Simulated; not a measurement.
Bh, configuration [Rn] 5f12 6d7 7s2 (not the ground configuration). All-electron calculation, Dirac Kohn-Sham, PBE, spin-unpolarised, spherical densities, point nucleus; open shells fill j = l - 1/2 first. Program: a radial shooting solver on a logarithmic mesh with Libxc functionals.

Normalised radial functions P(r) = r R(r) (large component), r in bohr:

| r | 6p1/2 |
|---|---|
| 0.0006412 | 0.0240 |
| 0.0008759 | 0.0300 |
| 0.001197 | 0.0378 |
| 0.001648 | 0.0483 |
| 0.002251 | 0.0620 |
| 0.003076 | 0.0800 |
| 0.004202 | 0.1037 |
| 0.00574 | 0.1336 |
| 0.007842 | 0.1694 |
| 0.01071 | 0.2068 |
| 0.01475 | 0.2357 |
| 0.02016 | 0.2332 |
| 0.02754 | 0.1711 |
| 0.03762 | 0.0272 |
| 0.05139 | -0.1744 |
| 0.07021 | -0.3197 |
| 0.09592 | -0.2336 |
| 0.1321 | 0.1380 |
| 0.1805 | 0.4420 |
| 0.2465 | 0.2055 |
| 0.3368 | -0.4352 |
| 0.4601 | -0.5827 |
| 0.6286 | 0.1762 |
| 0.8588 | 1.0042 |
| 1.183 | 1.0665 |
| 1.616 | 0.5929 |
| 2.207 | 0.1901 |
| 3.016 | 0.0335 |
| 4.12 | 0.0028 |
| 5.628 | 0.0001 |
| 7.689 | 0.0000 |

6p1/2: eigenvalue -72.046 eV, 4 radial nodes at r = 0.0394, 0.119, 0.274, 0.594 bohr, <r> = 1.12 bohr, 90 % of the charge inside 1.60 bohr.

The calculation behind this took 0.32 s of wall time on one thread (processor not recorded).
